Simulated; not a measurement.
`C[N]([GeH3])[InH2]` + `BNC` → `B[N](C)[GeH3]` + `C[NH][InH2]`  (ligand exchange at a Ge–N bond)

Isolated molecules relaxed with PBE0-D4/def2-TZVP; ΔE leaves out vibrations. CCSD(T)/CBS adds triple-zeta CCSD(T) − MP2 to the extrapolated MP2 energy (def2 sets, frozen cores). DFT in def2-TZVPP. def2 core potentials past Kr. For Ge, In outer-core shells are correlated without core-valence functions, which leaves a few kJ/mol of doubt a bond. Scalar relativity is left out up to krypton.

`C[N]([GeH3])[InH2]`:

```xyz
12

C     0.165   -1.418   -0.471
N     0.130   -0.053    0.027
Ge   -1.466    0.817   -0.221
In    1.748    0.785    0.921
H    -0.022   -1.471   -1.553
H     1.141   -1.880   -0.293
H    -0.585   -2.057    0.016
H    -1.322    2.233    0.358
H    -2.607    0.057    0.493
H    -1.812    0.884   -1.727
H     3.078   -0.294    0.996
H     1.552    2.397    1.453
```

`BNC`:

Z-matrix (Å, degrees):
```
C
N 1 1.444
H 1 1.090 2 109.0
H 1 1.094 2 111.6 3 119.5
H 1 1.094 2 111.6 3 -119.5
B 2 1.383 1 126.9 3 0.1
H 2 1.008 1 113.9 3 -179.9
H 6 1.197 2 118.8 1 180.0
H 6 1.199 2 118.9 1 -0.0
```

`B[N](C)[GeH3]`:

Z-matrix (Å, degrees):
```
C
N 1 1.453
H 1 1.091 2 109.7
H 1 1.095 2 111.4 3 -119.9
H 1 1.095 2 111.4 3 119.9
Ge 2 1.861 1 115.4 3 179.9
B 2 1.389 1 122.7 3 -0.1
H 6 1.540 2 108.0 1 -58.7
H 6 1.540 2 108.0 1 58.9
H 6 1.529 2 108.2 1 -179.9
H 7 1.199 2 119.5 1 -180.0
H 7 1.201 2 119.2 1 0.0
```

`C[NH][InH2]`:

Cartesian coordinates in Å:
```
C 0.329 -1.223 0.430
N -0.173 0.123 0.559
In -0.333 1.528 -0.871
H 0.635 -1.411 -0.602
H -0.424 -1.981 0.684
H 1.207 -1.409 1.063
H -0.468 0.339 1.498
H -0.980 3.024 -0.349
H 0.208 1.009 -2.411
```

```
           level  ΔE (kcal/mol)
       revPBE-D4            2.5
      r2SCANh-D4            2.8
      r2SCAN0-D4            2.8
         ωB97M-V            2.5
            BLYP            2.2
          r2SCAN            2.7
CCSD(T)/def2-SVP            4.4
 CCSD/def2-TZVPP            2.7
```

Problem. What does CCSD(T)/CBS give? (Estimate.)

Solution. The calculation gave: +3.4 kcal/mol. The listed levels differ from it by -0.9, -0.6, -0.6, -0.9, -1.2, -0.7, 1.0, -0.7 kcal/mol.

Largest T1 diagnostic among the species: 0.016.

Leaving LDA and LC-ωPBE aside and taking each functional with its dispersion term where it has one, the values, not all of them listed here, spread over 0.6 kcal/mol, from CAM-B3LYP-D4 to B97M-V. At CCSD(T), def2-SVP lies +1.1 kcal/mol from the extrapolated value and def2-TZVPP −0.5 kcal/mol.

CCSD(T)/CBS has its own doubt, a few kJ/mol and more with outer-core shells, so smaller differences from it don't rank the levels.

Wall times of runs on species here (9 to 12 atoms): revPBE-D4/def2-TZVPP single point (4 runs), 0.75 to 3 s each on 2 to 4 threads, plus one NVIDIA H100 GPU for one of the runs; CAM-B3LYP-D4/def2-TZVPP single point (4 runs), 0.9 to 5.5 s each on 2 to 4 threads, plus one NVIDIA H100 GPU for one of the runs; B97M-V/def2-TZVPP single point (4 runs), 2.5 to 12 s each on 2 to 4 threads, plus one NVIDIA H100 GPU for one of the runs; PBE0-D4/def2-TZVP vibrational analysis (4 runs), 28 s to 2.2 min each on 2 to 4 threads, plus one NVIDIA H100 GPU for 2 of the runs. They ran on AMD EPYC 7R13 or Arm Neoverse V2 (where recorded). Some hosts and some GPUs were shared, and the program was a development build.
